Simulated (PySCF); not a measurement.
The aim was a calculation of iodoethane (C2H5I), singlet, at a GFN2-xTB geometry (all electrons, no relativity) with CASSCF(8,6)/STO-3G (PySCF).

Input for PySCF:
```python
from pyscf import gto, scf, mcscf
import numpy

mol = gto.Mole()
mol.atom = '''
    C    -2.410940   -0.350541   -0.192051
    C    -1.086930   -1.041813   -0.420349
    I     0.588074    0.229098    0.101075
    H    -2.533852   -0.074476    0.853244
    H    -3.220387   -1.026246   -0.467269
    H    -2.492978    0.549260   -0.798342
    H    -0.987281   -1.931940    0.195354
    H    -0.946177   -1.304688   -1.465543
'''
mol.basis = 'sto-3g'
mol.charge = 0
mol.spin = 0
mol.verbose = 3
mol.build()

mf = scf.RHF(mol)
mf.kernel()
mc = mcscf.CASSCF(mf, 8, 6)
mc.fix_spin_(ss=0.0)
mc.kernel()
occ = numpy.linalg.eigvalsh(mc.fcisolver.make_rdm1(mc.ci, mc.ncas, mc.nelecas))[::-1]
ss = mc.fcisolver.spin_square(mc.ci, mc.ncas, mc.nelecas)[0]
print('natural occupations', occ.round(4), ' <S^2>', round(ss, 4))
```

The log (banner, timings and long lists left out):

```
converged SCF energy = -6928.41781727127
CASSCF energy = -6928.48046570699
CASCI E = -6928.48046570699  E(CI) = -9.64612429986482  S^2 = 0.0000000
natural occupations [1.9812e+00 1.9760e+00 1.9539e+00 4.5600e-02 2.1600e-02 2.0700e-02
 1.0000e-03 1.0000e-04]  <S^2> 0.0
```

Question: Find the mistake and give the fix.

Answer: The numbers of orbitals and electrons are swapped; PySCF takes orbitals first. The run ends without an error, but with the wrong result: -6928.48047 Eh against -6928.45863 Eh for the correct input (-13.70 kcal/mol). Mend: CASSCF(mf, 6, 8).
```diff
 mf.kernel()
-mc = mcscf.CASSCF(mf, 8, 6)
+mc = mcscf.CASSCF(mf, 6, 8)
 mc.fix_spin_(ss=0.0)
```
